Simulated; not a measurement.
Values are calculated unless marked as measured or tabulated.
Fl, 114 electrons, occupied as [Rn] 5f14 6d10 7s2 7d2 (a chosen configuration; the ground configuration is not known). Level of theory: Dirac Kohn-Sham, PBE, spin-unpolarised, spherical densities, finite nucleus; open shells fill j = l - 1/2 first; Fermi nuclear charge, rms radius 6.1 fm (estimated from 0.836 A^(1/3) + 0.57 fm) (a radial shooting solver on a logarithmic mesh with Libxc functionals).

Unscreened Slater integrals over Kohn-Sham orbitals (cm^-1). Large and small components are both included. Empty in this configuration: 7p1/2.

integral,value
"F0(7d3/2,7d3/2)",29179
"F2(7d3/2,7d3/2)",15379
"F0(7d3/2,7s1/2)",37463
"G2(7d3/2,7s1/2)",1738.3
"F0(7d3/2,6d5/2)",37884
"F2(7d3/2,6d5/2)",5080.6
"G2(7d3/2,6d5/2)",895.05
"G4(7d3/2,6d5/2)",745.77
"F0(7d3/2,6d3/2)",37968
"F2(7d3/2,6d3/2)",4629.9
"G0(7d3/2,6d3/2)",668.00
"G2(7d3/2,6d3/2)",849.44
"F0(7d3/2,7p1/2)",37113
"G1(7d3/2,7p1/2)",4805.3
"F0(7s1/2,7s1/2)",93771
"F0(7s1/2,6d5/2)",104770
"G2(7s1/2,6d5/2)",37958
"F0(7s1/2,6d3/2)",106740
"G2(7s1/2,6d3/2)",33391
"F0(7s1/2,7p1/2)",85477
"G1(7s1/2,7p1/2)",57299
"F0(6d5/2,6d5/2)",125740
"F2(6d5/2,6d5/2)",67208
"F4(6d5/2,6d5/2)",45239
"F0(6d5/2,6d3/2)",129840
"F2(6d5/2,6d3/2)",69205
"G2(6d5/2,6d3/2)",68774
"G4(6d5/2,6d3/2)",46382
"F0(6d5/2,7p1/2)",92804
"G3(6d5/2,7p1/2)",21924
"F0(6d3/2,6d3/2)",134460
"F2(6d3/2,6d3/2)",72018
"F0(6d3/2,7p1/2)",94093
"G1(6d3/2,7p1/2)",25769
"F0(7p1/2,7p1/2)",79310

Timing: the run behind this took 0.31 s of wall time on one thread (processor not recorded).
